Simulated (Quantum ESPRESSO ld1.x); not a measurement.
Task: The table gives one normalised radial function P(r) = r R(r) of Pa6+ in [Hg] 6p5 (r in bohr). Calculated with ld1.x of Quantum ESPRESSO 7.5: scalar-relativistic Kohn-Sham, LDA (Slater exchange, VWN5 correlation), spin-polarised, spherical densities, point nucleus; open shells are filled with parallel spins first (spin-orbit coupling, left out, can overturn this in heavy ions).

r,P
0.0007356,0.0561
0.000989,0.0679
0.001319,0.0811
0.001759,0.0954
0.002365,0.1106
0.003155,0.1242
0.004208,0.1341
0.005657,0.1363
0.007545,0.1250
0.01006,0.0945
0.01342,0.0397
0.01805,-0.0409
0.02407,-0.1295
0.0321,-0.1958
0.04316,-0.1898
0.05756,-0.0727
0.07678,0.1289
0.1032,0.2834
0.1377,0.1971
0.1836,-0.1366
0.2469,-0.4000
0.3293,-0.1846
0.4392,0.3645
0.5905,0.5648
0.7875,0.0157
1.05,-0.7614
1.412,-1.0189
1.884,-0.6797
2.512,-0.2520
3.378,-0.0450
4.505,-0.0036

Which n and l does it have? It may be an empty orbital.

Result: n = 6, l = 0: the number of nodes gives n - l - 1 = 5, the rise at small r (about r^(l+1), flatter next to the nucleus through relativity) gives l, and the extent must fit the shell. The curve is that of 6s down; the table hardly tells the two spins apart. 6s down: eigenvalue -109.59 eV, 5 radial nodes at r = 0.0157, 0.0643, 0.165, 0.364, 0.792 bohr, <r> = 1.43 bohr, 90 % of the charge inside 2.01 bohr.

Timing: the calculation behind this took 0.87 s on one thread (processor not recorded).
